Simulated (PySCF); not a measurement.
A calculated (LDA, PySCF 2.14, ANO-RCC-VTZP, scalar relativity by spin-free X2C-1e) atom or ion has these occupied shells.

```json
{"shell": "1s α", "electrons": "1", "orbital energy (eV)": "-95386.5", "rms radius, mean of both spins (bohr)": "0.0172"}
{"shell": "1s β", "electrons": "1", "orbital energy (eV)": "-95386.5", "rms radius, mean of both spins (bohr)": "0.0172"}
{"shell": "2s α", "electrons": "1", "orbital energy (eV)": "-17295.3", "rms radius, mean of both spins (bohr)": "0.0695"}
{"shell": "2s β", "electrons": "1", "orbital energy (eV)": "-17295.2", "rms radius, mean of both spins (bohr)": "0.0695"}
{"shell": "2p α", "electrons": "3", "orbital energy (eV)": "-14811.2", "rms radius, mean of both spins (bohr)": "0.0644"}
{"shell": "2p β", "electrons": "3", "orbital energy (eV)": "-14811.2", "rms radius, mean of both spins (bohr)": "0.0644"}
{"shell": "3s α", "electrons": "1", "orbital energy (eV)": "-4222.9", "rms radius, mean of both spins (bohr)": "0.177"}
{"shell": "3s β", "electrons": "1", "orbital energy (eV)": "-4222.9", "rms radius, mean of both spins (bohr)": "0.177"}
{"shell": "3p α", "electrons": "3", "orbital energy (eV)": "-3513.7", "rms radius, mean of both spins (bohr)": "0.181"}
{"shell": "3p β", "electrons": "3", "orbital energy (eV)": "-3513.7", "rms radius, mean of both spins (bohr)": "0.181"}
{"shell": "3d α", "electrons": "5", "orbital energy (eV)": "-2781.3", "rms radius, mean of both spins (bohr)": "0.165"}
{"shell": "3d β", "electrons": "5", "orbital energy (eV)": "-2781.3", "rms radius, mean of both spins (bohr)": "0.165"}
{"shell": "4s α", "electrons": "1", "orbital energy (eV)": "-995.00", "rms radius, mean of both spins (bohr)": "0.387"}
{"shell": "4s β", "electrons": "1", "orbital energy (eV)": "-994.96", "rms radius, mean of both spins (bohr)": "0.387"}
{"shell": "4p α", "electrons": "3", "orbital energy (eV)": "-760.94", "rms radius, mean of both spins (bohr)": "0.413"}
{"shell": "4p β", "electrons": "3", "orbital energy (eV)": "-760.90", "rms radius, mean of both spins (bohr)": "0.413"}
{"shell": "4d α", "electrons": "5", "orbital energy (eV)": "-488.96", "rms radius, mean of both spins (bohr)": "0.437"}
{"shell": "4d β", "electrons": "5", "orbital energy (eV)": "-488.92", "rms radius, mean of both spins (bohr)": "0.437"}
{"shell": "4f α", "electrons": "7", "orbital energy (eV)": "-196.45", "rms radius, mean of both spins (bohr)": "0.455"}
{"shell": "4f β", "electrons": "7", "orbital energy (eV)": "-196.40", "rms radius, mean of both spins (bohr)": "0.455"}
{"shell": "5s α", "electrons": "1", "orbital energy (eV)": "-187.39", "rms radius, mean of both spins (bohr)": "0.836"}
{"shell": "5s β", "electrons": "1", "orbital energy (eV)": "-187.29", "rms radius, mean of both spins (bohr)": "0.836"}
{"shell": "5p α", "electrons": "3", "orbital energy (eV)": "-119.13", "rms radius, mean of both spins (bohr)": "0.947"}
{"shell": "5p β", "electrons": "3", "orbital energy (eV)": "-118.99", "rms radius, mean of both spins (bohr)": "0.947"}
{"shell": "5d α", "electrons": "5", "orbital energy (eV)": "-41.216", "rms radius, mean of both spins (bohr)": "1.20"}
{"shell": "5d β", "electrons": "5", "orbital energy (eV)": "-40.921", "rms radius, mean of both spins (bohr)": "1.20"}
{"shell": "6s α", "electrons": "1", "orbital energy (eV)": "-20.762", "rms radius, mean of both spins (bohr)": "2.05"}
{"shell": "6p α", "electrons": "3", "orbital energy (eV)": "-7.741", "rms radius, mean of both spins (bohr)": "2.76"}
{"shell": "6p β", "electrons": "3", "orbital energy (eV)": "-7.276", "rms radius, mean of both spins (bohr)": "2.76"}
```

Q: Name the element and its charge.

A: At (astatine, neutral), in [Xe] 4f14 5d10 6s1 6p6, 2S determinant (an excited configuration).
